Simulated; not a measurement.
# Molecular dynamics of C2H8OSi2

Input file:

```yaml
crystal:
  periodic: [false, false, false]
  atoms:
    - { symbol: C, position_ang: [-1.949971, -0.80936, 0.056887] }
    - { symbol: O, position_ang: [-0.876359, -0.398454, 0.951868] }
    - { symbol: C, position_ang: [-0.010841, 0.504391, 0.213324] }
    - { symbol: Si, position_ang: [1.307124, -0.103299, -1.030325] }
    - { symbol: Si, position_ang: [1.731292, 0.836521, 0.884095] }
    - { symbol: H, position_ang: [-2.563473, 0.047805, -0.288597] }
    - { symbol: H, position_ang: [-1.570377, -1.336273, -0.842915] }
    - { symbol: H, position_ang: [-2.598459, -1.500674, 0.622377] }
    - { symbol: H, position_ang: [-0.542142, 1.413113, -0.123771] }
    - { symbol: H, position_ang: [1.38619, 0.586669, -2.29615] }
    - { symbol: H, position_ang: [1.461038, -1.530997, -1.163335] }
    - { symbol: H, position_ang: [2.093017, 2.22641, 1.028853] }
    - { symbol: H, position_ang: [2.153561, 0.029448, 2.002489] }
basis:
  gaussian: { orbitals: STO-3G }
hamiltonian:
  xc: pbe0
md:
  timestep: 0.25
  n_steps: 254
  ensemble: nve
  temperature: 400.0
  initial_velocities: maxwell_boltzmann
  seed: 71579
scf:
  lower_state_search: "off"
```

Run as:

```bash
$ dft run input.yaml --threads 1 --pin off --max-ram 2048MiB --backend cpu --events-out ev --progress --plain --runs-dir out
```

It starts from a relaxed structure.

Output, in part (one step line in 3, the closing report, with atoms numbered from 0):

```
md step     0: t =     0.00 fs  T =   400.0 K  F+E_penalty+E_count = -19757.70088356 eV  E_kin = 0.568744 eV  conserved = -19757.13213956 eV  (13 SCF iters)
md step     3: t =     0.75 fs  T =   384.9 K  F+E_penalty+E_count = -19757.67928174 eV  E_kin = 0.547220 eV  conserved = -19757.13206169 eV  (13 SCF iters)
md step     6: t =     1.50 fs  T =   348.4 K  F+E_penalty+E_count = -19757.62722602 eV  E_kin = 0.495399 eV  conserved = -19757.13182699 eV  (13 SCF iters)
md step     9: t =     2.25 fs  T =   312.7 K  F+E_penalty+E_count = -19757.57620966 eV  E_kin = 0.444555 eV  conserved = -19757.13165459 eV  (13 SCF iters)
md step    12: t =     3.00 fs  T =   293.4 K  F+E_penalty+E_count = -19757.54885188 eV  E_kin = 0.417133 eV  conserved = -19757.13171870 eV  (12 SCF iters)
md step    15: t =     3.75 fs  T =   285.2 K  F+E_penalty+E_count = -19757.53737798 eV  E_kin = 0.405473 eV  conserved = -19757.13190516 eV  (12 SCF iters)
md step    18: t =     4.50 fs  T =   271.0 K  F+E_penalty+E_count = -19757.51736425 eV  E_kin = 0.385372 eV  conserved = -19757.13199215 eV  (12 SCF iters)
md step    21: t =     5.25 fs  T =   242.1 K  F+E_penalty+E_count = -19757.47608178 eV  E_kin = 0.344164 eV  conserved = -19757.13191766 eV  (12 SCF iters)
md step    24: t =     6.00 fs  T =   204.3 K  F+E_penalty+E_count = -19757.42226478 eV  E_kin = 0.290501 eV  conserved = -19757.13176423 eV  (13 SCF iters)
md step    27: t =     6.75 fs  T =   172.0 K  F+E_penalty+E_count = -19757.37622163 eV  E_kin = 0.244585 eV  conserved = -19757.13163679 eV  (12 SCF iters)
md step    30: t =     7.50 fs  T =   157.4 K  F+E_penalty+E_count = -19757.35534976 eV  E_kin = 0.223745 eV  conserved = -19757.13160453 eV  (12 SCF iters)
md step    33: t =     8.25 fs  T =   163.4 K  F+E_penalty+E_count = -19757.36402374 eV  E_kin = 0.232336 eV  conserved = -19757.13168726 eV  (12 SCF iters)
md step    36: t =     9.00 fs  T =   182.1 K  F+E_penalty+E_count = -19757.39080576 eV  E_kin = 0.258960 eV  conserved = -19757.13184549 eV  (13 SCF iters)
md step    39: t =     9.75 fs  T =   198.7 K  F+E_penalty+E_count = -19757.41443550 eV  E_kin = 0.282457 eV  conserved = -19757.13197858 eV  (13 SCF iters)
md step    42: t =    10.50 fs  T =   201.1 K  F+E_penalty+E_count = -19757.41796754 eV  E_kin = 0.285999 eV  conserved = -19757.13196821 eV  (13 SCF iters)
md step    45: t =    11.25 fs  T =   191.5 K  F+E_penalty+E_count = -19757.40405729 eV  E_kin = 0.272260 eV  conserved = -19757.13179712 eV  (13 SCF iters)
md step    48: t =    12.00 fs  T =   185.6 K  F+E_penalty+E_count = -19757.39558911 eV  E_kin = 0.263946 eV  conserved = -19757.13164295 eV  (12 SCF iters)
md step    51: t =    12.75 fs  T =   197.3 K  F+E_penalty+E_count = -19757.41221354 eV  E_kin = 0.280509 eV  conserved = -19757.13170454 eV  (13 SCF iters)
md step    54: t =    13.50 fs  T =   220.9 K  F+E_penalty+E_count = -19757.44593695 eV  E_kin = 0.314020 eV  conserved = -19757.13191659 eV  (13 SCF iters)
md step    57: t =    14.25 fs  T =   237.1 K  F+E_penalty+E_count = -19757.46910333 eV  E_kin = 0.337055 eV  conserved = -19757.13204795 eV  (13 SCF iters)
md step    60: t =    15.00 fs  T =   233.1 K  F+E_penalty+E_count = -19757.46344251 eV  E_kin = 0.331441 eV  conserved = -19757.13200150 eV  (13 SCF iters)
md step    63: t =    15.75 fs  T =   212.6 K  F+E_penalty+E_count = -19757.43410365 eV  E_kin = 0.302254 eV  conserved = -19757.13184972 eV  (13 SCF iters)
md step    66: t =    16.50 fs  T =   189.6 K  F+E_penalty+E_count = -19757.40124105 eV  E_kin = 0.269533 eV  conserved = -19757.13170773 eV  (13 SCF iters)
md step    69: t =    17.25 fs  T =   177.8 K  F+E_penalty+E_count = -19757.38439468 eV  E_kin = 0.252741 eV  conserved = -19757.13165396 eV  (13 SCF iters)
md step    72: t =    18.00 fs  T =   182.4 K  F+E_penalty+E_count = -19757.39111468 eV  E_kin = 0.259402 eV  conserved = -19757.13171301 eV  (13 SCF iters)
md step    75: t =    18.75 fs  T =   197.9 K  F+E_penalty+E_count = -19757.41330243 eV  E_kin = 0.281449 eV  conserved = -19757.13185300 eV  (13 SCF iters)
md step    78: t =    19.50 fs  T =   211.0 K  F+E_penalty+E_count = -19757.43197334 eV  E_kin = 0.299986 eV  conserved = -19757.13198699 eV  (13 SCF iters)
md step    81: t =    20.25 fs  T =   209.4 K  F+E_penalty+E_count = -19757.42970316 eV  E_kin = 0.297702 eV  conserved = -19757.13200126 eV  (13 SCF iters)
md step    84: t =    21.00 fs  T =   192.7 K  F+E_penalty+E_count = -19757.40587168 eV  E_kin = 0.274026 eV  conserved = -19757.13184537 eV  (13 SCF iters)
md step    87: t =    21.75 fs  T =   176.1 K  F+E_penalty+E_count = -19757.38204053 eV  E_kin = 0.250397 eV  conserved = -19757.13164308 eV  (12 SCF iters)
md step    90: t =    22.50 fs  T =   178.0 K  F+E_penalty+E_count = -19757.38463957 eV  E_kin = 0.253023 eV  conserved = -19757.13161676 eV  (13 SCF iters)
md step    93: t =    23.25 fs  T =   200.7 K  F+E_penalty+E_count = -19757.41709620 eV  E_kin = 0.285301 eV  conserved = -19757.13179568 eV  (13 SCF iters)
md step    96: t =    24.00 fs  T =   228.0 K  F+E_penalty+E_count = -19757.45609243 eV  E_kin = 0.324115 eV  conserved = -19757.13197734 eV  (13 SCF iters)
md step    99: t =    24.75 fs  T =   242.4 K  F+E_penalty+E_count = -19757.47669904 eV  E_kin = 0.344691 eV  conserved = -19757.13200838 eV  (13 SCF iters)
md step   102: t =    25.50 fs  T =   240.0 K  F+E_penalty+E_count = -19757.47311216 eV  E_kin = 0.341199 eV  conserved = -19757.13191318 eV  (13 SCF iters)
md step   105: t =    26.25 fs  T =   228.8 K  F+E_penalty+E_count = -19757.45715878 eV  E_kin = 0.325369 eV  conserved = -19757.13178958 eV  (13 SCF iters)
md step   108: t =    27.00 fs  T =   220.7 K  F+E_penalty+E_count = -19757.44550200 eV  E_kin = 0.313787 eV  conserved = -19757.13171540 eV  (13 SCF iters)
md step   111: t =    27.75 fs  T =   222.8 K  F+E_penalty+E_count = -19757.44845860 eV  E_kin = 0.316732 eV  conserved = -19757.13172661 eV  (13 SCF iters)
md step   114: t =    28.50 fs  T =   234.0 K  F+E_penalty+E_count = -19757.46449102 eV  E_kin = 0.332672 eV  conserved = -19757.13181896 eV  (12 SCF iters)
md step   117: t =    29.25 fs  T =   245.5 K  F+E_penalty+E_count = -19757.48097133 eV  E_kin = 0.349030 eV  conserved = -19757.13194131 eV  (12 SCF iters)
md step   120: t =    30.00 fs  T =   245.9 K  F+E_penalty+E_count = -19757.48162213 eV  E_kin = 0.349617 eV  conserved = -19757.13200477 eV  (13 SCF iters)
md step   123: t =    30.75 fs  T =   229.8 K  F+E_penalty+E_count = -19757.45867467 eV  E_kin = 0.326737 eV  conserved = -19757.13193748 eV  (13 SCF iters)
md step   126: t =    31.50 fs  T =   203.9 K  F+E_penalty+E_count = -19757.42171496 eV  E_kin = 0.289935 eV  conserved = -19757.13177989 eV  (12 SCF iters)
md step   129: t =    32.25 fs  T =   182.7 K  F+E_penalty+E_count = -19757.39143929 eV  E_kin = 0.259749 eV  conserved = -19757.13169029 eV  (12 SCF iters)
md step   132: t =    33.00 fs  T =   174.2 K  F+E_penalty+E_count = -19757.37948660 eV  E_kin = 0.247730 eV  conserved = -19757.13175651 eV  (12 SCF iters)
md step   135: t =    33.75 fs  T =   172.8 K  F+E_penalty+E_count = -19757.37761578 eV  E_kin = 0.245742 eV  conserved = -19757.13187374 eV  (13 SCF iters)
md step   138: t =    34.50 fs  T =   167.7 K  F+E_penalty+E_count = -19757.37041848 eV  E_kin = 0.238513 eV  conserved = -19757.13190544 eV  (13 SCF iters)
md step   141: t =    35.25 fs  T =   155.4 K  F+E_penalty+E_count = -19757.35278438 eV  E_kin = 0.220941 eV  conserved = -19757.13184296 eV  (13 SCF iters)
md step   144: t =    36.00 fs  T =   141.0 K  F+E_penalty+E_count = -19757.33221415 eV  E_kin = 0.200456 eV  conserved = -19757.13175783 eV  (13 SCF iters)
md step   147: t =    36.75 fs  T =   132.5 K  F+E_penalty+E_count = -19757.32003634 eV  E_kin = 0.188328 eV  conserved = -19757.13170801 eV  (12 SCF iters)
md step   150: t =    37.50 fs  T =   134.6 K  F+E_penalty+E_count = -19757.32314755 eV  E_kin = 0.191431 eV  conserved = -19757.13171686 eV  (13 SCF iters)
md step   153: t =    38.25 fs  T =   146.7 K  F+E_penalty+E_count = -19757.34032186 eV  E_kin = 0.208541 eV  conserved = -19757.13178091 eV  (12 SCF iters)
md step   156: t =    39.00 fs  T =   162.4 K  F+E_penalty+E_count = -19757.36273611 eV  E_kin = 0.230869 eV  conserved = -19757.13186725 eV  (13 SCF iters)
md step   159: t =    39.75 fs  T =   173.6 K  F+E_penalty+E_count = -19757.37877022 eV  E_kin = 0.246853 eV  conserved = -19757.13191706 eV  (13 SCF iters)
md step   162: t =    40.50 fs  T =   175.9 K  F+E_penalty+E_count = -19757.38193206 eV  E_kin = 0.250046 eV  conserved = -19757.13188571 eV  (13 SCF iters)
md step   165: t =    41.25 fs  T =   172.0 K  F+E_penalty+E_count = -19757.37638146 eV  E_kin = 0.244579 eV  conserved = -19757.13180235 eV  (13 SCF iters)
md step   168: t =    42.00 fs  T =   169.4 K  F+E_penalty+E_count = -19757.37262969 eV  E_kin = 0.240863 eV  conserved = -19757.13176643 eV  (13 SCF iters)
md step   171: t =    42.75 fs  T =   171.1 K  F+E_penalty+E_count = -19757.37511963 eV  E_kin = 0.243295 eV  conserved = -19757.13182428 eV  (13 SCF iters)
md step   174: t =    43.50 fs  T =   172.2 K  F+E_penalty+E_count = -19757.37674134 eV  E_kin = 0.244844 eV  conserved = -19757.13189756 eV  (12 SCF iters)
md step   177: t =    44.25 fs  T =   166.3 K  F+E_penalty+E_count = -19757.36828475 eV  E_kin = 0.236386 eV  conserved = -19757.13189839 eV  (13 SCF iters)
md step   180: t =    45.00 fs  T =   153.1 K  F+E_penalty+E_count = -19757.34952128 eV  E_kin = 0.217687 eV  conserved = -19757.13183431 eV  (12 SCF iters)
md step   183: t =    45.75 fs  T =   138.6 K  F+E_penalty+E_count = -19757.32883984 eV  E_kin = 0.197076 eV  conserved = -19757.13176413 eV  (13 SCF iters)
md step   186: t =    46.50 fs  T =   129.5 K  F+E_penalty+E_count = -19757.31585517 eV  E_kin = 0.184131 eV  conserved = -19757.13172465 eV  (13 SCF iters)
md step   189: t =    47.25 fs  T =   129.7 K  F+E_penalty+E_count = -19757.31611353 eV  E_kin = 0.184388 eV  conserved = -19757.13172555 eV  (13 SCF iters)
md step   192: t =    48.00 fs  T =   139.0 K  F+E_penalty+E_count = -19757.32937898 eV  E_kin = 0.197612 eV  conserved = -19757.13176747 eV  (12 SCF iters)
md step   195: t =    48.75 fs  T =   153.3 K  F+E_penalty+E_count = -19757.34976303 eV  E_kin = 0.217929 eV  conserved = -19757.13183353 eV  (12 SCF iters)
md step   198: t =    49.50 fs  T =   166.4 K  F+E_penalty+E_count = -19757.36847105 eV  E_kin = 0.236592 eV  conserved = -19757.13187923 eV  (13 SCF iters)
md step   201: t =    50.25 fs  T =   174.4 K  F+E_penalty+E_count = -19757.37978533 eV  E_kin = 0.247922 eV  conserved = -19757.13186290 eV  (13 SCF iters)
md step   204: t =    51.00 fs  T =   178.9 K  F+E_penalty+E_count = -19757.38621776 eV  E_kin = 0.254417 eV  conserved = -19757.13180040 eV  (13 SCF iters)
md step   207: t =    51.75 fs  T =   185.7 K  F+E_penalty+E_count = -19757.39582739 eV  E_kin = 0.264053 eV  conserved = -19757.13177470 eV  (13 SCF iters)
md step   210: t =    52.50 fs  T =   196.9 K  F+E_penalty+E_count = -19757.41174037 eV  E_kin = 0.279907 eV  conserved = -19757.13183304 eV  (12 SCF iters)
md step   213: t =    53.25 fs  T =   207.3 K  F+E_penalty+E_count = -19757.42662441 eV  E_kin = 0.294716 eV  conserved = -19757.13190859 eV  (12 SCF iters)
md step   216: t =    54.00 fs  T =   210.3 K  F+E_penalty+E_count = -19757.43096804 eV  E_kin = 0.299053 eV  conserved = -19757.13191477 eV  (12 SCF iters)
md step   219: t =    54.75 fs  T =   205.3 K  F+E_penalty+E_count = -19757.42380909 eV  E_kin = 0.291948 eV  conserved = -19757.13186092 eV  (13 SCF iters)
md step   222: t =    55.50 fs  T =   197.1 K  F+E_penalty+E_count = -19757.41203241 eV  E_kin = 0.280221 eV  conserved = -19757.13181138 eV  (13 SCF iters)
md step   225: t =    56.25 fs  T =   190.4 K  F+E_penalty+E_count = -19757.40244765 eV  E_kin = 0.270654 eV  conserved = -19757.13179372 eV  (13 SCF iters)
md step   228: t =    57.00 fs  T =   187.0 K  F+E_penalty+E_count = -19757.39767827 eV  E_kin = 0.265881 eV  conserved = -19757.13179761 eV  (12 SCF iters)
md step   231: t =    57.75 fs  T =   186.6 K  F+E_penalty+E_count = -19757.39707279 eV  E_kin = 0.265258 eV  conserved = -19757.13181452 eV  (12 SCF iters)
md step   234: t =    58.50 fs  T =   187.2 K  F+E_penalty+E_count = -19757.39798385 eV  E_kin = 0.266142 eV  conserved = -19757.13184152 eV  (13 SCF iters)
md step   237: t =    59.25 fs  T =   186.3 K  F+E_penalty+E_count = -19757.39674431 eV  E_kin = 0.264886 eV  conserved = -19757.13185796 eV  (13 SCF iters)
md step   240: t =    60.00 fs  T =   182.7 K  F+E_penalty+E_count = -19757.39156760 eV  E_kin = 0.259732 eV  conserved = -19757.13183562 eV  (13 SCF iters)
md step   243: t =    60.75 fs  T =   178.7 K  F+E_penalty+E_count = -19757.38587756 eV  E_kin = 0.254093 eV  conserved = -19757.13178465 eV  (13 SCF iters)
md step   246: t =    61.50 fs  T =   179.1 K  F+E_penalty+E_count = -19757.38637506 eV  E_kin = 0.254605 eV  conserved = -19757.13177012 eV  (12 SCF iters)
md step   249: t =    62.25 fs  T =   184.9 K  F+E_penalty+E_count = -19757.39473909 eV  E_kin = 0.262909 eV  conserved = -19757.13183030 eV  (13 SCF iters)
md step   252: t =    63.00 fs  T =   190.8 K  F+E_penalty+E_count = -19757.40325653 eV  E_kin = 0.271356 eV  conserved = -19757.13190089 eV  (13 SCF iters)
md step   254: t =    63.50 fs  T =   191.5 K  F+E_penalty+E_count = -19757.40424772 eV  E_kin = 0.272340 eV  conserved = -19757.13190793 eV  (12 SCF iters)
Total energy: -19757.40426701 eV, -726.0712147632 hartree
Atom 0 at    -2.114650    -0.720782     0.250948 Å, force     1.287188    -0.489071    -0.433847 eV/Å
Atom 1 at    -0.815955    -0.486306     0.901567 Å, force    -0.555481     0.389555     0.111419 eV/Å
Atom 2 at    -0.018382     0.438244     0.114669 Å, force    -0.367673     0.990075    -0.602100 eV/Å
Atom 3 at     1.431096    -0.068928    -1.073628 Å, force     0.099724    -0.300030     0.328036 eV/Å
Atom 4 at     1.659857     0.824161     0.890176 Å, force     0.187818    -0.079779     0.337768 eV/Å
Atom 5 at    -2.740110     0.139333    -0.007646 Å, force     0.170100     0.795096     0.035244 eV/Å
Atom 6 at    -1.910573    -1.284556    -0.663805 Å, force    -0.346366    -0.256544    -0.705102 eV/Å
Atom 7 at    -2.701397    -1.356668     0.902286 Å, force    -0.316730    -0.510756     0.692596 eV/Å
Atom 8 at    -0.606276     1.311650    -0.259973 Å, force     0.209884    -0.406028     0.209464 eV/Å
Atom 9 at     1.835930     0.788872    -2.176452 Å, force    -0.465704    -0.178244     0.037529 eV/Å
Atom 10 at     1.713118    -1.464365    -1.318677 Å, force    -0.018195     0.034788    -0.012216 eV/Å
Atom 11 at     2.042381     2.204391     1.032324 Å, force    -0.147419     0.177292     0.013876 eV/Å
Atom 12 at     1.815867     0.110690     2.129518 Å, force     0.262856    -0.166352    -0.012666 eV/Å
Dipole moment:     0.038544     0.073196    -0.254010 e Å
```

All steps were run. The conserved energy stayed within 0.042 meV per atom of its start (net change 0.018 meV per atom), so the integration is sound. The temperature averaged 0.43 of the 400 K drawn at the start: a run that starts near a minimum puts about half its kinetic energy into the potential. A run of 0.064 ps of so small a system gives no equilibrium averages. Limits of this set-up: minimal basis.

The same pairs are bonded in the first frame and the last. Pairs count as bonded within 1.25 times the sum of covalent radii (0.12 Å more for H–H).

Last frame:

```xyz
13
Properties=species:S:1:pos:R:3
C -2.115 -0.721 0.251
O -0.816 -0.486 0.902
C -0.018 0.438 0.115
Si 1.431 -0.069 -1.074
Si 1.660 0.824 0.890
H -2.740 0.139 -0.008
H -1.911 -1.285 -0.664
H -2.701 -1.357 0.902
H -0.606 1.312 -0.260
H 1.836 0.789 -2.176
H 1.713 -1.464 -1.319
H 2.042 2.204 1.032
H 1.816 0.111 2.130
```

Run time: 7.6 min on 1 thread of Intel(R) Xeon(R) Platinum 8488C (Sapphire Rapids), on a shared host, peak memory 0.13 GiB.
